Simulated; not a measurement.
`[SiH3][N]([SiH3])[Zn][Cl]` + `FBOC(F)(F)F` → `[F][Zn][N]([SiH3])[SiH3]` + `FC(F)(F)OBCl`  (redistribution)

Program: an electronic-structure code. Geometries: PBE0-D4/def2-TZVP. ΔE: electronic, gas phase. CCSD(T)/CBS is the MP2 limit (def2-TZVPP, def2-QZVPP) plus CCSD(T) − MP2 in def2-TZVPP, frozen cores. DFT in def2-TZVPP. B3LYP here is the variant with VWN-RPA as its local correlation; programs differ in this. Scalar relativity is left out up to krypton. Each species was taken in one conformer, which may not be the lowest.

```
             level  ΔE (kJ/mol)  difference from CCSD(T)/CBS
            PBE-D4        113.3                        -10.1
          B3LYP-D4        123.7                          0.3
           ωB97X-V        121.9                         -1.5
           ωB97M-V        125.3                          1.9
            B2PLYP        123.1                         -0.3
            r2SCAN        122.4                         -1.0
              PBE0        124.4                          1.0
             B3LYP        123.7                          0.3
     HF/def2-TZVPP        148.6                         25.2
    MP2/def2-TZVPP        121.4                         -2.0
SCS-MP2/def2-TZVPP        121.7                         -1.7
   CCSD/def2-TZVPP        126.6                          3.2
CCSD(T)/def2-TZVPP        123.4                          0.0
     HF/def2-QZVPP        146.3                         22.9
     MP2/CBS(def2)        121.3                         -2.1
    CCSD/CBS(def2)        126.6                          3.2
       CCSD(T)/CBS        123.4                            0
```

Largest T1 diagnostic among the species: 0.016.

From PBE to PBE0 (25 % exact exchange), in def2-TZVPP and without D4, ΔE moves by +11.1 kJ/mol. In def2-TZVPP, CCSD(T) changes the Hartree–Fock value by −25.2 kJ/mol (the triples alone add −3.2 kJ/mol) and MP2 by −27.3 kJ/mol.

CCSD(T)/CBS has its own doubt, a few kJ/mol, so smaller differences from it don't rank the levels.

Wall-clock times of runs on species here (8 to 11 atoms): PBE-D4/def2-TZVPP single point (4 runs), 1.4 to 3.2 s each on 2 to 4 threads; B97M-V/def2-TZVPP single point (3 runs), 3.6 to 8.5 s each on 4 threads; wB97M-V/def2-TZVPP single point (4 runs), 5 to 14 s each on 2 to 4 threads; PBE0-D4/def2-TZVP vibrational analysis (3 runs), 83 s to 3.1 min each on 4 threads. They ran on various AMD EPYC and Intel Xeon processors. The hosts were shared with other jobs. The program was a development build.
